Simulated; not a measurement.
Input (CCSD(T)/aug-cc-pVDZ):

Input:
```yaml
crystal:
  periodic: [false, false, false]
  atoms:
    - {symbol: C, position_ang: [3.11326571, 0.14954287, -0.08124591]}
    - {symbol: C, position_ang: [1.78748662, -0.42601301, 0.41762549]}
    - {symbol: C, position_ang: [0.56009803, 0.23708908, -0.20525635]}
    - {symbol: C, position_ang: [-0.77908281, -0.31435423, 0.27151064]}
    - {symbol: C, position_ang: [-2.03191807, 0.37024336, -0.37131236]}
    - {symbol: O, position_ang: [-3.19506019, -0.10216955, 0.03684895]}
    - {symbol: H, position_ang: [3.20417429, 0.03554581, -1.16536467]}
    - {symbol: H, position_ang: [3.97605337, -0.34183615, 0.37951201]}
    - {symbol: H, position_ang: [3.18138251, 1.21880918, 0.13921465]}
    - {symbol: H, position_ang: [1.73579525, -0.32707519, 1.50780067]}
    - {symbol: H, position_ang: [1.75842817, -1.50209168, 0.21231375]}
    - {symbol: H, position_ang: [0.62019035, 0.13877398, -1.29726365]}
    - {symbol: H, position_ang: [0.59753031, 1.31519760, -0.00022533]}
    - {symbol: H, position_ang: [-0.86930234, -0.20557939, 1.35979613]}
    - {symbol: H, position_ang: [-0.84652172, -1.38826372, 0.05585521]}
    - {symbol: H, position_ang: [-1.83666055, 0.28974363, -1.49612697]}
    - {symbol: H, position_ang: [-1.85968495, 1.48508394, -0.17823249]}
basis:
  gaussian:
    orbitals: aug-cc-pVDZ
total_charge: -1
magnetization: {spin_polarized: false}
correlation: {method: ccsd_t, electrons: outside_noble_gas}
output: {forces: true}
```

End of the output:

```
mean field -7363.18308451 eV, -270.5919874109 hartree, gradient 4.5e-6 eV, S^2 0.000000; 0 other end points of the search recorded, 0 dependent functions left out
6 core orbitals not correlated
reference -7363.18308451 eV, -270.5919874109 hartree; 19, 19 occupied and 212, 212 virtual orbitals, 2332 factors
densities: 11.69 GiB planned
second order -26.50270346 eV of doubles, -0.00000000 eV of singles
coupled cluster: 10.86 GiB planned
cycle   1  -27.40545189 eV  change   -9.0e-1 eV  update   1.4e-1
cycle   2  -28.05300330 eV  change   -6.5e-1 eV  update   4.6e-2
cycle   3  -28.27728399 eV  change   -2.2e-1 eV  update   3.1e-2
cycle   4  -28.30234286 eV  change   -2.5e-2 eV  update   1.0e-2
cycle   5  -28.29606920 eV  change    6.3e-3 eV  update   7.4e-3
cycle   6  -28.29476221 eV  change    1.3e-3 eV  update   3.9e-3
cycle   7  -28.29535095 eV  change   -5.9e-4 eV  update   2.3e-3
cycle   8  -28.29538654 eV  change   -3.6e-5 eV  update   1.4e-3
cycle   9  -28.29512250 eV  change    2.6e-4 eV  update   7.0e-4
cycle  10  -28.29519176 eV  change   -6.9e-5 eV  update   3.5e-4
cycle  11  -28.29535733 eV  change   -1.7e-4 eV  update   2.1e-4
cycle  12  -28.29536343 eV  change   -6.1e-6 eV  update   1.2e-4
cycle  13  -28.29521617 eV  change    1.5e-4 eV  update   6.6e-5
cycle  14  -28.29522650 eV  change   -1.0e-5 eV  update   3.8e-5
cycle  15  -28.29520552 eV  change    2.1e-5 eV  update   2.1e-5
cycle  16  -28.29518477 eV  change    2.1e-5 eV  update   1.0e-5
cycle  17  -28.29517529 eV  change    9.5e-6 eV  update   6.0e-6
perturbative correction -1.00185408 eV, -0.0368174585 hartree
the calculation of the forces begins
1.14 GiB of device memory are held for the factors and their scratch space
Total energy: -7392.48011388 eV, -271.6686333820 hartree
Atom 0 at     3.113266     0.149543    -0.081246 Å, force    -0.084790    -0.015321     0.012415 eV/Å
Atom 1 at     1.787487    -0.426013     0.417625 Å, force    -0.017004     0.016167    -0.014960 eV/Å
Atom 2 at     0.560098     0.237089    -0.205256 Å, force    -0.007357     0.011075    -0.010174 eV/Å
Atom 3 at    -0.779083    -0.314354     0.271511 Å, force    -0.126381     0.075737    -0.070902 eV/Å
Atom 4 at    -2.031918     0.370243    -0.371312 Å, force     1.124617     0.428606    -0.369102 eV/Å
Atom 5 at    -3.195060    -0.102170     0.036849 Å, force    -1.265758    -0.484445     0.417282 eV/Å
Atom 6 at     3.204174     0.035546    -1.165365 Å, force     0.032054    -0.062788    -0.478404 eV/Å
Atom 7 at     3.976053    -0.341836     0.379512 Å, force     0.356710    -0.217258     0.203287 eV/Å
Atom 8 at     3.181383     1.218809     0.139215 Å, force     0.021782     0.470493     0.109552 eV/Å
Atom 9 at     1.735795    -0.327075     1.507801 Å, force    -0.025280     0.057949     0.472689 eV/Å
Atom 10 at     1.758428    -1.502092     0.212314 Å, force    -0.015204    -0.465160    -0.104053 eV/Å
Atom 11 at     0.620190     0.138774    -1.297264 Å, force     0.040641    -0.052123    -0.479715 eV/Å
Atom 12 at     0.597530     1.315198    -0.000225 Å, force     0.030527     0.472986     0.099232 eV/Å
Atom 13 at    -0.869302    -0.205579     1.359796 Å, force    -0.033518     0.062586     0.481440 eV/Å
Atom 14 at    -0.846522    -1.388264     0.055855 Å, force    -0.023190    -0.473559    -0.109675 eV/Å
Atom 15 at    -1.836661     0.289744    -1.496127 Å, force    -0.001367    -0.045235    -0.225831 eV/Å
Atom 16 at    -1.859685     1.485084    -0.178232 Å, force    -0.006482     0.220290     0.066917 eV/Å
Dipole moment:     2.498833     0.014862     0.030176 e Å
```
